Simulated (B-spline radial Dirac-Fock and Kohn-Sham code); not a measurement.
**X-ray scattering factor of Pa⁶⁹⁺**

System: the Pa⁶⁹⁺ ion in the configuration [Ar] 3d4.

Calculated with a radial atomic solver, using Dirac-Fock orbitals of the configuration average with a finite nucleus. f₀ is the Fourier transform of the spherical electron density, S the Waller-Hartree incoherent function, and s = sin θ/λ.

| s (Å⁻¹) | f₀ | S |
| --- | --- | --- |
| 0 | 22.000 | 0.000 |
| 0.05 | 21.994 | 0.005 |
| 0.1 | 21.978 | 0.021 |
| 0.15 | 21.950 | 0.048 |
| 0.2 | 21.911 | 0.085 |
| 0.25 | 21.862 | 0.133 |
| 0.3 | 21.802 | 0.191 |
| 0.35 | 21.730 | 0.259 |
| 0.4 | 21.649 | 0.337 |
| 0.45 | 21.557 | 0.425 |
| 0.5 | 21.455 | 0.522 |
| 0.6 | 21.221 | 0.743 |
| 0.7 | 20.950 | 0.999 |
| 0.8 | 20.644 | 1.285 |
| 0.9 | 20.304 | 1.600 |
| 1 | 19.934 | 1.939 |
| 1.1 | 19.537 | 2.299 |
| 1.2 | 19.116 | 2.678 |
| 1.4 | 18.213 | 3.476 |
| 1.6 | 17.252 | 4.308 |
| 1.8 | 16.256 | 5.151 |
| 2 | 15.251 | 5.988 |
| 2.5 | 12.828 | 7.965 |
| 3 | 10.713 | 9.695 |
| 3.5 | 9.018 | 11.156 |
| 4 | 7.744 | 12.374 |
| 5 | 6.160 | 14.252 |
| 6 | 5.266 | 15.643 |

f₀ starts at the number of electrons, 22, and has fallen to half at s ≈ 2.93 Å⁻¹. The sum of ⟨r²⟩ over the electrons is 0.3012 bohr².
